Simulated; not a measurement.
Species: O2+. Configuration: [He] 2s2 2p2.

All-electron calculation, Dirac Kohn-Sham, LDA (Slater exchange, Perdew-Wang correlation), spin-unpolarised, spherical densities, point nucleus; open shells are shared between the two j in proportion to 2j + 1. Program: a radial shooting solver on a logarithmic mesh with Libxc functionals.

Energy parts (eV):
| part | energy |
|---|---|
| total | -1977.667 |
| kinetic | 1972.901 |
| electron-nucleus | -4492.313 |
| Hartree | 726.036 |
| exchange-correlation | -184.291 |

Orbitals (lengths in bohr, moments of r in powers of bohr; r(90%) holds 90 % of the orbital's charge):
| orbital | occ. | eigenvalue (eV) | <r^2> | r(90%) |
|---|---|---|---|---|
| 1s1/2 | 2 | -553.8496 | 0.05428 | 0.359 |
| 2s1/2 | 2 | -58.0215 | 1.271 | 1.62 |
| 2p1/2 | 0.666667 | -43.3903 | 1.248 | 1.67 |
| 2p3/2 | 1.33333 | -43.3372 | 1.251 | 1.67 |

The highest occupied level is 2p3/2 at -43.337 eV. Summed over all electrons, <r^2> = 5.150 bohr^2, which gives a Langevin (diamagnetic) susceptibility term of -4.08 x 10^-6 cm^3/mol.

The run behind this took 0.03 s on one thread (processor not recorded).
